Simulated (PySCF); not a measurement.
Choosing a molecule for a target property.

All species are isolated and taken at one optimised geometry, non-relativistic unless stated; the electronic structure was computed with PySCF and density fitting.

Dipoles, sizes and rotational constants follow the conformer. The torsions of the flexible species, by atom-mapped SMILES:
- `[CH3:1][C@@H:2]([F:3])[CH2:4][S@:5]([CH3:6])=[O:7]`: C1–C2–C4–S5 148°, C2–C4–S5–C6 75°
- `[CH2:1]=[CH:2][N:3]([CH3:4])[CH2:5][SiH3:6]`: C1–C2–N3–C4 -9°, C2–N3–C5–Si6 79°
- `[CH3:1][O:2][C@H:3]([C:4](=[O:5])[OH:6])[C:7]([F:8])([F:9])[F:10]`: C1–O2–C3–C4 -170°, O2–C3–C4–O5 116°, O2–C3–C7–F8 -85°, H–O6–C4–C3 178°
- `[CH2:1]=[CH:2][O:3]/[C:4]([SiH3:5])=[CH:6]/[CH3:7]`: C1–C2–O3–C4 162°, C2–O3–C4–Si5 154°
- `[CH3:1][O:2][C:3](=[O:4])[CH2:5][O:6][C:7]([F:8])([F:9])[F:10]`: C1–O2–C3–O4 0°, O2–C3–C5–O6 166°, C3–C5–O6–C7 -84°, C5–O6–C7–F8 175°
- `[CH3:1]/[CH:2]=[C:3](\[Cl:4])[C:5](=[O:6])[F:7]`: C2–C3–C5–O6 -177°
- `[CH3:1][Si@@H:2]([NH2:3])[CH:4]1[CH2:5][CH2:6]1`: C1–Si2–C4–C5 -86°, H–N3–Si2–C1 -49°, H–N3–Si2–C1 173°
- `[CH2:1]=[CH:2][CH2:3][O:4][C@@H:5]1[CH2:6][SiH2:7]1`: C1–C2–C3–O4 -133°, C2–C3–O4–C5 68°, C3–O4–C5–C6 158°
- `[CH:1]#[C:2][SiH2:3][S:4][CH:5]1[CH2:6][CH2:7]1`: C2–Si3–S4–C5 56°, Si3–S4–C5–C6 79°

The conformers of `CCC1=CCCP1` aren't listed.

**Question.** Wanted: electronic spatial extent ⟨r²⟩ about the centre of nuclear charge below 1000 bohr² (PBE0/def2-SVPD) and HOMO energy above -6 eV (PBE0/def2-SVPD), at GFN2-xTB geometries. Which candidate meets both?
A. `C/C=C(\Cl)C(=O)F`
B. `COC(=O)COC(F)(F)F`
C. `C=CN(C)C[SiH3]`
D. `C[C@@H](F)C[S@](C)=O`
E. `CO[C@H](C(=O)O)C(F)(F)F`
F. `C=CO/C([SiH3])=C/C`
G. `C[Si@@H](N)C1CC1`

**Answer.** C. Computed values:
| species | electronic spatial extent ⟨r²⟩ about the centre of nuclear charge | HOMO energy |
| --- | --- | --- |
| C[Si@@H](N)C1CC1 | 839 bohr² | -7.23 eV |
| C=CN(C)C[SiH3] | 910 bohr² | -5.56 eV |
| C/C=C(\Cl)C(=O)F | 957 bohr² | -8.10 eV |
| C[C@@H](F)C[S@](C)=O | 1031 bohr² | -6.88 eV |
| C=CO/C([SiH3])=C/C | 1239 bohr² | -6.42 eV |
| CO[C@H](C(=O)O)C(F)(F)F | 1290 bohr² | -8.42 eV |
| COC(=O)COC(F)(F)F | 1625 bohr² | -8.65 eV |

**Question.** Wanted: smallest rotational constant below 1.1 GHz (GFN2-xTB) and static isotropic polarisability below 70 au (PBE0/def2-SVPD), at GFN2-xTB geometries. Which candidate meets both?
A. `C[C@@H](F)C[S@](C)=O`
B. `CO[C@H](C(=O)O)C(F)(F)F`
C. `C=CN(C)C[SiH3]`
D. `C(F)(=O)/C(Cl)=C/C`
E. `C[Si@@H](N)C1CC1`
F. `C=CCO[C@@H]1C[SiH2]1`

**Answer.** B. Computed values:
| species | smallest rotational constant | static isotropic polarisability |
| --- | --- | --- |
| CO[C@H](C(=O)O)C(F)(F)F | 0.941 GHz | 63.0 au |
| C=CCO[C@@H]1C[SiH2]1 | 1.063 GHz | 92.9 au |
| C(F)(=O)/C(Cl)=C/C | 1.129 GHz | 67.7 au |
| C[C@@H](F)C[S@](C)=O | 1.221 GHz | 75.8 au |
| C=CN(C)C[SiH3] | 1.494 GHz | 88.7 au |
| C[Si@@H](N)C1CC1 | 1.674 GHz | 79.8 au |

**Question.** Wanted: lowest triplet excitation (Tamm–Dancoff) between 5 eV and 5.3 eV (TDA PBE0/def2-SVPD) and dipole moment above 1.2 D (PBE0/def2-SVPD), at GFN2-xTB geometries. Which candidate meets both?
A. `COC(=O)COC(F)(F)F`
B. `C/C=C(\Cl)C(=O)F`
C. `C[C@@H](F)C[S@](C)=O`
D. `C[Si@@H](N)C1CC1`
E. `C=CN(C)C[SiH3]`
F. `C=CCO[C@@H]1C[SiH2]1`
G. `C#C[SiH2]SC1CC1`

**Answer.** C. Computed values:
```csv
species,lowest triplet excitation (Tamm–Dancoff),dipole moment
C/C=C(\Cl)C(=O)F,3.40 eV,4.33 D
C=CN(C)C[SiH3],3.90 eV,1.37 D
C=CCO[C@@H]1C[SiH2]1,4.44 eV,1.07 D
C#C[SiH2]SC1CC1,4.77 eV,1.80 D
C[C@@H](F)C[S@](C)=O,5.18 eV,2.95 D
COC(=O)COC(F)(F)F,5.41 eV,4.10 D
C[Si@@H](N)C1CC1,6.07 eV,0.54 D
```

**Question.** Wanted: lowest singlet excitation above 5.8 eV (TDDFT PBE0/def2-SVPD) and HOMO–LUMO gap above 6 eV (PBE0/def2-SVPD), at GFN2-xTB geometries. Which candidate meets both?
A. `C[C@@H](F)C[S@](C)=O`
B. `C=CN(C)C[SiH3]`
C. `C(C)C1=CCCP1`
D. `CO[C@H](C(=O)O)C(F)(F)F`
E. `C=CO/C([SiH3])=C/C`

**Answer.** A. Computed values:
| species | lowest singlet excitation | HOMO–LUMO gap |
| --- | --- | --- |
| C=CN(C)C[SiH3] | 4.92 eV | 5.91 eV |
| C=CO/C([SiH3])=C/C | 5.41 eV | 6.18 eV |
| C(C)C1=CCCP1 | 5.58 eV | 6.65 eV |
| CO[C@H](C(=O)O)C(F)(F)F | 5.71 eV | 7.77 eV |
| C[C@@H](F)C[S@](C)=O | 5.95 eV | 7.34 eV |

Run times: 10 timed runs behind this (TDDFT PBE0/def2-SVPD; inputs of 11 to 18 atoms) took 28 s to 2.1 min of wall time each (median 53 s), on one thread of various AMD EPYC, Arm Neoverse and Intel Xeon processors (where recorded). Some hosts were shared, so the times are rough.
